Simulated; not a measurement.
An input meant for the cluster MoO3⁺ (charge 1, doublet).

```yaml
crystal:
  periodic: [false, false, false]
  atoms:
    - {symbol: Mo, position_ang: [-0.705643, 0.408152, -0.988677]}
    - {symbol: O, position_ang: [-3.229177, 1.773076, 0.343140]}
    - {symbol: O, position_ang: [1.310223, -2.282878, 0.299834]}
    - {symbol: O, position_ang: [2.624579, 0.101650, 0.345702]}
basis:
  gaussian: {orbitals: def2-TZVPP}
total_charge: 1
magnetization: {spin_polarized: true, initial_magnetization: 1}
hamiltonian: {xc: {name: SVWN5}}
scf: {omitted_lower_state_checks: [starts]}
output: {forces: true}
```

```sh
$ dft run in.yaml --threads 4 --pin off --events-out ev --progress --plain --max-ram 3916MiB
```

Output, abridged:

```
Functional definition: SVWN5
752 factors; their error is unknown
mean field evaluation 1: about -7733.8178 eV, gradient 1.4e2 eV
mean field evaluation 2: about -5627.3735 eV, gradient 5.3e2 eV
mean field evaluation 4: about -6737.2319 eV, gradient 3.3e2 eV
mean field evaluation 8: about -7918.9379 eV, gradient 1.3e1 eV
mean field evaluation 16: about -7926.3771 eV, gradient 2.9e0 eV
mean field evaluation 32: about -7926.9527 eV, gradient 7.2e-5 eV
mean field -7926.95265947 eV, -291.3101371540 hartree, gradient 1.9e-6 eV, S^2 5.506297; 0 other end points of the search recorded, 0 dependent functions left out
reference -7926.95269913 eV, -291.3101386117 hartree; 19, 18 occupied and 130, 131 virtual orbitals, 752 factors
Total energy: -7926.95269913 eV, -291.3101386117 hartree
Atom 0 at    -0.705643     0.408152    -0.988677 Å, force    -0.281029     0.137142     0.915168 eV/Å
Atom 1 at    -3.229177     1.773076     0.343140 Å, force     1.020760    -0.551975    -0.545680 eV/Å
Atom 2 at     1.310223    -2.282878     0.299834 Å, force     0.174695     1.195255    -0.165715 eV/Å
Atom 3 at     2.624579     0.101650     0.345702 Å, force    -0.914426    -0.780422    -0.203773 eV/Å
Dipole moment:    -0.177929     0.107319    -0.477001 e Å
Checks for a lower state left out: starts
```

In this input the coordinates are in bohr but typed as ångström. The calculation finished and met its thresholds. The result belongs to that input, not to the species as meant.

In the def2 sets Mo takes a core potential; there is no spin–orbit coupling. The charge 1 doublet is spin-contaminated (final ⟨S²⟩ up to 5.51, 0.75 for a pure state).

Run time: the calculation behind this (4 atoms in its input) took 2.1 s (wall time) on 4 threads of Intel Xeon Platinum 8375C. The host was shared with other jobs. The program was a development build.
